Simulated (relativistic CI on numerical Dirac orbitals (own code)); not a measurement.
# Fl43+: sensitivity of the levels to the model

Base calculation: Dirac-Coulomb-Breit CI, orbitals from a KLI potential per configuration, QED by a radiative potential, unscaled Slater integrals.

Configurations in the expansion (outside the closed core [Kr] 4d10 4f14): 5s²5p⁶5d³, 5s²5p⁶5d²5f, 5s²5p⁵5d⁴, 5s²5p⁶5d²5g, 5s²5p⁶5d²6s, 5s5p⁶5d⁴, 5s²5p⁶5d5f6s, 5s²5p⁶5d²6p, 5s5p⁶5d³5f, 5s²5p⁶5d5f5g, 5s²5p⁶5d5f², 5s²5p⁶5f³, 5s²5p⁶5f²5g, 5s²5p⁶5f²6s, 5s²5p⁶5f²6p, 5s²5p⁶5d5g², 5s²5p⁶5f5g², 5s²5p⁶5g³, 5s²5p⁶5g²6s, 5s²5p⁶5g²6p, 5s²5p⁶5d6s², 5s²5p⁶5f6s², 5s²5p⁶5g6s², 5s²5p⁶6s²6p, 5s²5p⁶5d5f6p, 5s²5p⁶5f5g6p, 5s²5p⁶5f6s6p, 5s²5p⁶5f6p², 5p⁶5d⁵, 5p⁵5d⁶. Double excitations out of closed p, d and f shells are left out; levels of such configurations are missing from the list, as are those of other unlisted configurations, and high levels can miss mixing partners. These lack a partner that the ground configuration has and come out too high: 5s5p⁶5d³5f.

Variants: (1) only the first configuration. Shifts of the energy above 5s²5p⁶5d³ ²D3/2, in cm⁻¹, for the lowest level and the first level of each name with at least 55 % of one term (blank where a level changes its place among those of its configuration and J or its character, or is not in the variant):

```csv
Level,Base,Δ(1)
5s²5p⁶5d³ ²D3/2,0,0
5s²5p⁶5d³ ⁴F5/2,340390,-1889
5s²5p⁶5d³ ⁴P1/2,369822,+877
5s²5p⁶5d³ ⁴F7/2,705013,-2281
5s²5p⁶5d³ ²P1/2,737966,+1328
5s²5p⁶5d³ ²H11/2,749630,-2517
5s²5p⁶5d³ ²F7/2,769366,+1058
5s²5p⁵5d⁴ ²I°13/2,2153060,
```

At this charge energies of transitions that change n are usually good to better than 1 %, and those within a shell (Δn = 0) to a few per cent.

Ionisation energy from the two ground configurations alone: base 1661.15 eV.

LS names give the leading component of a level, which can be under half, so a name can repeat, a term be missing and a line seem to break the LS rules.

Run times: of two timed runs behind this, the shorter took 0.099 s of wall time and the longer 3.1 s, on one thread of Intel Xeon Platinum 8488C (Sapphire Rapids). The hosts were shared, so the times are rough.
